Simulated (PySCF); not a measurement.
**Does the structure fit the spectrum?**

A compound C₅H₈N₂O₂Si gives the data below (simulated from a calculation) and was assigned the structure `C=CCc1nc(O[SiH3])no1`.

$^{13}$C{$^{1}$H} NMR (computed): δ 183.6 (C), 181.3 (C), 134.9 (CH2), 131.0 (CH), 58.8 (CH2).

$^{1}$H NMR (600 MHz, computed): δ 6.99 (m, 1H), 6.93 (m, 1H), 6.23 (m, 1H), 4.30 (q, 2H), 4.12 (t, 3H).

Relativity neglected, one averaged value for each set of equivalent atoms, gas phase, a single conformation. Coordinates at the GFN2-xTB level; NMR shieldings at PBE0/pcSseg-1/GIAO; PySCF 2.14.

Referencing at the same level of theory: $^{1}$H (31.72 ppm) and $^{13}$C (186.93 ppm) vs TMS.

(1) Compare with the shifts computed for the proposed structure, pairing carbons in order of shift.

(2) Which isomer fits?

Results:

(1) Structure with atom numbers: `[CH2:1]=[CH:2][CH2:3][c:4]1[n:5][c:6]([O:7][SiH3:8])[n:9][o:10]1`; H(Xn) means a hydrogen on atom n.

```tsv
atom	computed for proposal	given list	difference
C4	184.4	183.6	+0.8
C6	177.6	181.3	-3.7
C2	141.0	134.9	+6.1
C1	126.7	131.0	-4.3
C3	38.3	58.8	-20.5
```

The rms difference is 9.9 ppm and the largest -20.5 ppm at C3 (sp3 CH2 on an aromatic ring). The carbon types in order of shift don't match either: C, C, CH, CH2, CH2 for the proposal against C, C, CH2, CH, CH2 in the data. The proposal doesn't fit.

(2) SMILES C=Cc1nc(OC[SiH3])no1.

Carbon types of the structure: 2 × C, 1 × CH, 2 × CH2, leaving 3 H on heteroatoms. δC 183.6: aromatic carbon bearing oxygen; σ withdrawal by the attached heteroatom moves it downfield of the ring CH carbons. δC 181.3: substituted aromatic carbon next to the ring oxygen. δC 134.9: terminal =CH2 carbon; as expected for a trigonal carbon in a double bond. δC 131.0: alkene CH; the olefinic region.

Other isomers checked: COC(=O)c1cncn1[SiH3] (rms 15.5 ppm).

This is the structure that produced the data.

Shifts are as computed. Against solution values, carbons near 30 ppm lie about +3 ppm off and those near 130 ppm about +5 ppm. Of 1309 compounds with measured shifts, 239 miss one by over three times the rms of a fit or turn the order of signals round; such compounds aren't used in these exercises. No couplings were computed; multiplicities are counted from neighbouring protons, with m where these are inequivalent, close in shift, in a saturated or five-membered ring or joined by F or P, and br s for small geminal =CH2 splittings.

Run times: 3 timed runs behind this (PBE0/pcSseg-1 NMR shielding; inputs of 18 atoms) took 44 to 82 s of wall time each, on one thread of Arm Neoverse N1 or Arm Neoverse V2. The hosts were shared with other jobs.
